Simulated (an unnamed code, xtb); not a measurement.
**C6H7ClO: which of two isomers lies lower**

We compare X, `ClCC1=COC=CC1`, a singlet, with Y, `O=C1C=CC[C@H](Cl)C1`, a singlet. Both are isolated molecules in the gas phase, relaxed with r2SCAN-D4/def2-SVP, each in the lowest conformer that the search found.

Quicker runs give these differences E(Y) − E(X): GFN2-xTB −7.7 kcal/mol; HF/STO-3G −12.0 kcal/mol (at GFN2-xTB geometries); r2SCAN-D4/def2-SVP//GFN2-xTB −21.4 kcal/mol.

Q: Estimate E(Y) − E(X) at the level CCSD(T)/def2-SVP + ΔMP2/def2-TZVPP.

A: Calculated at CCSD(T)/def2-SVP + ΔMP2/def2-TZVPP: E(Y) − E(X) = −20.8 kcal/mol, so structure Y lies lower.

The same difference at several levels:

| level | geometry | E(Y) − E(X) (kcal/mol) | departure from the last row (kcal/mol) | job, with rough time for the two |
| --- | --- | --- | --- | --- |
| GFN2-xTB | GFN2-xTB | −7.7 | +13.1 | optimisation |
| HF/STO-3G | GFN2-xTB | −12.0 | +8.7 | single point, 0.5 s |
| r2SCAN-D4/def2-SVP//GFN2-xTB | GFN2-xTB | −21.4 | −0.6 | single point, 4.4 s |
| r2SCAN-D4/def2-SVP | r2SCAN-D4/def2-SVP | −21.0 | −0.2 | optimisation, 46 s |
| HF/def2-SVP | r2SCAN-D4/def2-SVP | −21.8 | −1.0 | part of the CCSD(T) run |
| MP2/def2-SVP | r2SCAN-D4/def2-SVP | −24.6 | −3.8 | part of the CCSD(T) run |
| CCSD(T)/def2-SVP | r2SCAN-D4/def2-SVP | −23.1 | −2.4 | single point |
| CCSD(T)/def2-SVP + ΔMP2/def2-TZVPP | r2SCAN-D4/def2-SVP | −20.8 |  | single point, 1.8 min |

As drawn, Y has 1 C=O, 2 C–C in place of 1 C=C, 2 C–O.

The levels shown agree on the order. The largest departure from CCSD(T)/def2-SVP + ΔMP2/def2-TZVPP is that of GFN2-xTB, 13.1 kcal/mol. The last row adds to CCSD(T) the change of the MP2 difference between the two basis sets, here +2.4 kcal/mol.

With thermal terms from frequencies at re-optimised GFN2-xTB minima (ideal gas, soft modes damped towards free rotors, one conformer each, 298.15 K, 1 atm): on the last row, ΔE + ΔZPE = −20.5, ΔH = −20.6, ΔG = −20.1 kcal/mol.

The correlated steps freeze 12 core orbitals. Mirror images aren't counted in ΔG. Run with the unnamed code, xtb 6.7.1; the last row on 4 threads of Arm Neoverse V1 on a shared host.

Wall-clock times with 15 atoms in the input: unnamed code (10 runs), 0.24 to 41 s each. They ran on 4 threads of Arm Neoverse V1. The machines were shared, and the unnamed code was a development build.
